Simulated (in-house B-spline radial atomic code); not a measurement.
A calculation on Fr-: its settings, and results tabulated from the run. Computed with a B-spline radial code for spherical atoms: scalar-relativistic (X2C) CAM-B3LYP, spin-polarised, spherical fractional occupations, exact exchange averaged over the configuration, Fermi nucleus of rms radius 5.6951 fm.

Command:
```bash
python run_scf.py task.json out
```
Settings (nuclear radius in fm, mass in u):
```
Z                87
configuration    [Rn] 7s2
hamiltonian      x2c
method           camb3lyp
spin_polarised   True
nucleus          fermi
rms_radius       5.6951
atomic_mass      223.01973
speed_of_light   137.035999084
exact_exchange   averaged over the configuration
```

Output (hartree, bohr):
```
 radial grid: 89 intervals, B-splines of order 8, outer radius 85 bohr

 iter        energy (Eh)    residual
    1      -24265.530233    1.12e+00
    2      -24266.337384    1.39e-01
    3      -24266.595309    3.15e-02
    4      -24266.600959    1.38e-02
    5      -24266.602131    1.85e-03
    6      -24266.602277    5.34e-04
    7      -24266.602300    9.97e-05
    8      -24266.602308    2.80e-05
    9      -24266.602309    1.06e-05
   10      -24266.602310    5.39e-06
   11      -24266.602310    1.13e-06
   12      -24266.602310    3.75e-07

 total energy                    -24266.60231
 kinetic                           28929.6637
 electron-nucleus                 -61995.3143
 Hartree                            9239.2738
 exact exchange                      -89.3732
 exchange-correlation               -350.8523

 orbital      occ     eigenvalue          <r>       <r^2>       <1/r>       r_max
 1s up      1.000     -3714.2075     0.013894 0.000276318     126.644    0.007906
 1s down    1.000     -3714.2075     0.013894 0.000276318     126.644    0.007906
 2s up      1.000      -680.4617    0.0612495   0.0045147     30.0705     0.05232
 2s down    1.000      -680.4617    0.0612495   0.0045147     30.0705     0.05232
 2p up      3.000      -579.0909    0.0564256  0.00391596     22.9946     0.04347
 2p down    3.000      -579.0909    0.0564256  0.00391596     22.9946     0.04347
 3s up      1.000      -168.3988     0.159804   0.0293753     10.6943      0.1484
 3s down    1.000      -168.3988     0.159804   0.0293753     10.6943      0.1484
 3p up      3.000      -139.5916     0.162397   0.0307132     8.84574      0.1492
 3p down    3.000      -139.5916     0.162397   0.0307132     8.84574      0.1492
 3d up      5.000      -110.7047     0.148343    0.025747     8.07732       0.122
 3d down    5.000      -110.7047     0.148343    0.025747     8.07732       0.122
 4s up      1.000       -41.0005     0.350125    0.138507     4.47936      0.3322
 4s down    1.000       -41.0005     0.350125    0.138507     4.47936      0.3322
 4p up      3.000       -31.4783      0.37362     0.15872     3.81451      0.3512
 4p down    3.000       -31.4783      0.37362     0.15872     3.81451      0.3512
 4d up      5.000       -20.6620     0.391312    0.176507     3.39141      0.3565
 4d down    5.000       -20.6620     0.391312    0.176507     3.39141      0.3565
 5s up      1.000        -8.2727     0.751886    0.632347      1.8999      0.7057
 5s down    1.000        -8.2727     0.751886    0.632347      1.8999      0.7057
 5p up      3.000        -5.4203     0.846186    0.804784     1.60262      0.7812
 5p down    3.000        -5.4203     0.846186    0.804784     1.60262      0.7812
 4f up      7.000        -9.1277     0.397285    0.186407     3.01749      0.3146
 4f down    7.000        -9.1277     0.397285    0.186407     3.01749      0.3146
 5d up      5.000        -2.1393      1.03573     1.22541     1.27158      0.9083
 5d down    5.000        -2.1393      1.03573     1.22541     1.27158      0.9083
 6s up      1.000        -1.0558      1.78054     3.56265    0.741087       1.588
 6s down    1.000        -1.0558      1.78054     3.56265    0.741087       1.588
 6p up      3.000        -0.4190      2.25745     5.80427    0.569656       1.928
 6p down    3.000        -0.4190      2.25745     5.80427    0.569656       1.928
 7s up      1.000        -0.0033      7.18184     63.3397    0.181916       5.139
 7s down    1.000        -0.0033      7.18184     63.3397    0.181916       5.139
```

Time taken, with all properties: 18 s on 1 thread of Arm Neoverse N1, on a shared host.

One-electron X2C: radii and densities carry no picture-change correction, so inner-shell <1/r> comes out high (for 1s by about 2 % at Z = 33, 5 % at 54, 10 % at 75, 30 % at 118) and <r> low.
